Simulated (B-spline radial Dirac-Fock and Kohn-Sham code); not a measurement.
## Es³⁺: non-radiative channels of the 3s vacancy

System: einsteinium as Es³⁺ in the configuration [Rn] 5f10.

Input of the calculation (task.json; shells as n, l, electrons):

```json
{"items": [{
  "Z": 99,
  "q": 3,
  "cfg": [[1, 0, 2], [2, 0, 2], [2, 1, 6], [3, 0, 2], [3, 1, 6], [3, 2, 10], [4, 0, 2], [4, 1, 6], [4, 2, 10], [4, 3, 14], [5, 0, 2], [5, 1, 6], [5, 2, 10], [5, 3, 10], [6, 0, 2], [6, 1, 6]],
  "A": 252,
  "rrms": 5.8505,
  "do": ["binding", "quiet", "decay"],
  "holes": ["K", "L1", "L2", "L3", "M1", "M2", "M3", "M4", "M5", "N1", "N2", "N3", "N4", "N5", "N6", "N7"]
}]}
```

Launch: `python xray_run.py task.json out`

The computed values come from an atomic code on a B-spline grid: independent-particle rates on relativistic LDA orbitals of the hole state (multipoles up to L = 3, Coulomb Auger matrix elements, transition energies from Dirac-Fock). Kinetic energies are configuration averages from the vacuum level; the two-hole energies are estimated from single-hole states.

```
transition  kinetic energy (eV)  width (meV)  share (%)
   M1-M2O3                91.08          407        2.1
   M1-M2O5                228.1          299        1.5
   M1-M3N3                294.4          623        3.1
   M1-M4N1                388.0          553        2.8
   M1-M5N1                636.8          740        3.7
   M1-M3N5                663.3          532        2.7
   M1-M3N6               1066.4         4310       21.7
   M1-M3N7               1085.0         5100       25.7
   M1-M5N3               1191.2          264        1.3
   M1-M3O2               1296.7          247        1.2
   M1-M5N4               1495.7          249        1.3
   M1-M5N5               1561.9          326        1.6
   M1-M3O6               1660.4          275        1.4
   M1-M3O7               1662.6          316        1.6
   M1-M5N6               1964.5          263        1.3
   M1-M5N7               1984.2          377        1.9
```

Coster-Kronig rates are the weakest part of this model and often come out 1.5 to 2.5 times too large. The listed channels hold 75 % of the non-radiative rate. Summed by principal shells, of 19.8 eV in all: MMN 73.9 %, MMO 15.0 %, MNN 6.7 %, MNO 2.1 %, MMP 1.8 %, MNP 0.2 %.
